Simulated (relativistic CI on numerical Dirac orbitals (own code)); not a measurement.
Radial parameters of Sg13+

Computed by Dirac-Coulomb-Breit CI, separate exchange-only KLI orbitals for each configuration, model QED (radiative potential, 1s self-energy scaled to tabulated hydrogen-like ionisation energies), unscaled Slater integrals (own radial code, finite nucleus).

Slater integrals F^k, G^k are unscaled and averaged over j, outside the closed core [Xe] 4f14 5d10 6p6; ζ comes from projecting the Hamiltonian with its Breit term on Σ l·s of the shell.

- 5f⁷6s²: F^2(5f,5f) = 135000, F^4(5f,5f) = 90801, F^6(5f,5f) = 67798, ζ(5f) = 10285 cm⁻¹; <r>(5f) = 0.7558, <r^2>(5f) = 0.6553 (bohr units).
- 5f⁹: F^2(5f,5f) = 133480, F^4(5f,5f) = 89687, F^6(5f,5f) = 66919, ζ(5f) = 9987.3 cm⁻¹; <r>(5f) = 0.7642, <r^2>(5f) = 0.6705 (bohr units).
- 5f⁸6s: F^2(5f,5f) = 134240, F^4(5f,5f) = 90245, F^6(5f,5f) = 67360, ζ(5f) = 10135, G^3(5f,6s) = 56688 cm⁻¹; <r>(5f) = 0.76, <r^2>(5f) = 0.6628, <r>(6s) = 0.9898, <r^2>(6s) = 1.087 (bohr units).

Averages of the first 6 configurations, taken without configuration mixing, which lowers the lowest level and can move excited configurations by several eV; other configurations of the list can lie among them:

```
Configuration  Parity  States  Average energy above the lowest level (eV)
       5f⁷6s²     odd    3432                                        19.9
          5f⁹     odd    2002                                       121.9
        5f⁸6s    even    6006                                        69.9
     5f⁶6s²7s    even    6006                                       133.0
    5f⁵6s²7s²     odd    2002                                       254.7
       5f⁷7s²     odd    3432                                       347.2
```

The run behind this needed 1.5 s of wall time on one thread (processor not recorded).
